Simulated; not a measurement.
Neutral radon, 86 electrons, occupied as [Hg] 6p5 5f1 (not the ground configuration). Calculated with a radial shooting solver on a logarithmic mesh with Libxc functionals: scalar-relativistic Kohn-Sham, PBE, spin-unpolarised, spherical densities, point nucleus.

Radial electron density D(r) = 4 pi r^2 rho(r):

```
   r/bohr * D(r) (the largest magnitude, 165, reaches the edge; | marks zero)
 0.002062 |            *
 0.002478 |                *
 0.002979 |                   *
 0.003552 |                       *
  0.00427 |                           *
 0.005132 |                               *
  0.00612 |                                   *
 0.007356 |                                      *
 0.008842 |                                       *
  0.01054 |                                       *
  0.01267 |                                      *
  0.01511 |                                    *
  0.01817 |                                   *
  0.02184 |                                   *
  0.02604 |                                       *
   0.0313 |                                             *
  0.03762 |                                                   *
  0.04486 |                                                      *
  0.05392 |                                                    *
  0.06481 |                                               *
  0.07729 |                                           *
   0.0929 |                                            *
   0.1108 |                                                 *
   0.1332 |                                                   *
   0.1601 |                                             *
   0.1909 |                                   *
   0.2294 |                             *
   0.2758 |                                *
   0.3288 |                                   *
   0.3953 |                              *
   0.4713 |                     *
   0.5665 |             *
    0.681 |          *
    0.812 |         *
   0.9761 |       *
    1.173 |    *
    1.399 |  *
    1.682 | *
    2.021 | *
     2.41 |*
    2.897 |*
    3.455 *
    4.153 *
    4.992 *
    5.952 *
    7.155 *
      8.6 *
    10.26 *
    12.33 *
    14.82 *
    17.67 *
    21.24 *
    25.32 *
    30.44 *
    36.59 *
```

D(r) has 5 maxima, at r = 0.00973, 0.0463, 0.129, 0.326, 16.4 bohr, and minima at 0.0192, 0.0824, 0.233, 6.87 bohr, inside which lie 1.86, 10.92, 30.16, 85.01 electrons.

Time and hardware: the calculation behind this took 0.23 s (wall time) on one thread (processor not recorded).
